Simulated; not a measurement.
Two members of one family (Series Mo(O)2X2), computed with an electronic-structure code in the gas phase; def2 core potentials for Mo, no spin–orbit coupling. Binding counts from free atoms in the multiplicity of their measured ground term, without zero-point energy. Names give formal oxidation states. A dash marks a value that wasn't run or was left out as unsound. The structures are stationary points that may keep the symmetry of their start.

First: MoO2(NMe2)2 (singlet, charge 0, PBE-D4/def2-SVP geometry).

```xyz
21

Mo   -0.3092    0.7600    1.0501
O     0.8291    1.0745    2.2936
O    -1.8646    1.4646    1.2159
N    -0.5523   -1.1745    0.9498
C    -1.7580   -1.7932    0.4258
C     0.4960   -2.1183    1.3039
H    -1.5654   -2.3179   -0.5396
H    -2.5461   -1.0342    0.2569
H    -2.1560   -2.5496    1.1427
H     1.3504   -1.5955    1.7747
H     0.1152   -2.8771    2.0274
H     0.8722   -2.6687    0.4099
N     0.4567    1.4107   -0.6235
C    -0.3586    1.7827   -1.7689
C     1.8879    1.4752   -0.8648
H    -0.0827    2.7989   -2.1354
H    -1.4326    1.7962   -1.4977
H    -0.2216    1.0716   -2.6185
H     2.4513    1.2660    0.0648
H     2.2077    0.7397   -1.6415
H     2.1805    2.4888   -1.2257
```

```json
{"level": "PBE-D4/def2-SVP", "HOMO (eV)": "-5.26", "LUMO (eV)": "-2.35", "gap (eV)": "2.91", "vertical triplet (eV)": "–", "binding per atom (eV)": "4.32"}
{"level": "PBE-D4/def2-TZVP", "HOMO (eV)": "-5.35", "LUMO (eV)": "-2.46", "gap (eV)": "2.89", "vertical triplet (eV)": "3.17", "binding per atom (eV)": "4.26"}
{"level": "r2SCAN-D4/def2-TZVP", "HOMO (eV)": "-5.58", "LUMO (eV)": "-2.41", "gap (eV)": "3.17", "vertical triplet (eV)": "3.10", "binding per atom (eV)": "4.11"}
{"level": "PBE0-D4/def2-SVP", "HOMO (eV)": "-6.50", "LUMO (eV)": "-1.60", "gap (eV)": "4.90", "vertical triplet (eV)": "–", "binding per atom (eV)": "4.14"}
{"level": "PBE0-D4/def2-TZVP", "HOMO (eV)": "-6.54", "LUMO (eV)": "-1.66", "gap (eV)": "4.89", "vertical triplet (eV)": "3.02", "binding per atom (eV)": "4.09"}
```

Metal–donor distances: 2 × O 1.72 Å, 2 × N 1.95 Å.

Second: MoO2(OiPr)2 (singlet, charge 0, PBE-D4/def2-SVP geometry).

```
atom   x (Å)   y (Å)   z (Å)
 Mo1   0.209  -0.115  -0.373
  O2  -0.431  -1.066  -1.638
  O3   1.802   0.306  -0.818
  O4   0.228  -1.082   1.227
  C5   1.152  -1.937   1.925
  C6   2.347  -1.123   2.411
  C7   1.541  -3.115   1.036
  H8   0.578  -2.313   2.803
  H9   2.911  -0.709   1.549
 H10   3.035  -1.761   3.003
 H11   2.015  -0.283   3.052
 H12   0.640  -3.651   0.677
 H13   2.117  -2.764   0.155
 H14   2.174  -3.833   1.596
 O15  -0.834   1.421  -0.140
 C16  -1.693   2.237  -0.955
 C17  -2.945   1.455  -1.338
 C18  -0.917   2.767  -2.158
 H19  -1.975   3.091  -0.297
 H20  -2.679   0.579  -1.964
 H21  -3.641   2.097  -1.914
 H22  -3.473   1.095  -0.434
 H23   0.003   3.293  -1.833
 H24  -0.627   1.932  -2.831
 H25  -1.537   3.478  -2.741
```

Q: Estimate how these quantities change from the first to the second (second minus first).

A: 
| level | Δ HOMO (eV) | Δ LUMO (eV) | Δ gap (eV) | Δ vertical triplet (eV) | Δ binding per atom (eV) |
| --- | --- | --- | --- | --- | --- |
| PBE-D4/def2-SVP | -1.56 | -0.24 | 1.32 | – | 0.18 |
| PBE-D4/def2-TZVP | -1.55 | -0.21 | 1.34 | 0.98 | 0.18 |
| r2SCAN-D4/def2-TZVP | -1.68 | -0.25 | 1.43 | 1.01 | 0.20 |
| PBE0-D4/def2-SVP | -1.97 | -0.39 | 1.58 | – | 0.20 |
| PBE0-D4/def2-TZVP | -1.94 | -0.34 | 1.60 | 0.87 | 0.19 |

Metal–donor distances: 4 × O 1.71 to 1.87 Å.

Wall time of the runs with 21 to 25 atoms in the input: PBE-D4/def2-SVP single point (2 runs), 4.4 to 8.5 s each on 2 to 4 threads, plus one NVIDIA H100 GPU for one of the runs; PBE0-D4/def2-SVP single point (2 runs), 8 to 8.5 s each on 2 to 4 threads, plus one NVIDIA H100 GPU for one of the runs; PBE-D4/def2-TZVP single point (6 runs), 7 to 28 s each on 2 to 4 threads, plus one NVIDIA H100 GPU for 3 of the runs; r2SCAN-D4/def2-TZVP single point (4 runs), 13 to 48 s each on 2 to 4 threads, plus one NVIDIA H100 GPU for 2 of the runs; PBE0-D4/def2-TZVP single point (7 runs), 10 s to 1.9 min each on 2 to 4 threads, plus one NVIDIA H100 GPU for 3 of the runs; PBE-D4/def2-SVP relaxation (2 runs), 22 to 40 s each on 2 to 4 threads, plus one NVIDIA H100 GPU for one of the runs. They ran on 2 to 4 threads of AMD EPYC 7R13 or Arm Neoverse V2, plus one NVIDIA H100 GPU for 11 of the runs. Launch command of the longest: `dft run in.yaml --threads 4 --pin off --events-out ev --progress --plain --max-ram 6963MiB`. This isn't a like-for-like benchmark. The hosts and some GPUs were shared, and the program was a development build.
